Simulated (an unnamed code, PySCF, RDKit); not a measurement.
Noncovalent pair: N2 (SMILES N#N) (first 2 atoms) with GeH4 (SMILES [GeH4]); geometry from B3LYP-D3(BJ)/def2-TZVP.
(charge 0, multiplicity 1):
```xyz
7

N     -0.4404     0.5123     0.1420
N     -0.1151     1.1897    -0.6487
Ge     0.1100    -0.3412     3.6003
H      1.3343     0.2669     2.9004
H      0.4435    -0.5942     5.0789
H     -0.2610    -1.6683     2.9242
H     -1.0714     0.6347     3.5030
```

Interaction energies are E(AB) − E(A) − E(B) at the monomers' geometry in the complex; basis-set methods are counterpoise corrected. Rows marked so take none. RDKit's UFF carries no charges.

Correlated levels freeze the cores. Filled d and f shells under p-block atoms count as core. CBS: X⁻³ extrapolation of the correlation energy, Hartree–Fock from the larger set. Rows in 6-31G* carry no dispersion term and start afresh at each structure (6-31G* with six Cartesian d functions); the Pople sets are all-electron and without relativity. MP2/6-31G* freezes PySCF's default core, which leaves 3d correlated.

Programs: unnamed code; PySCF for 6-31G* rows; RDKit for the force fields. Values without a source in brackets are computed.

### Question
What interaction energy does UFF give?

### Answer
-0.4 kcal/mol
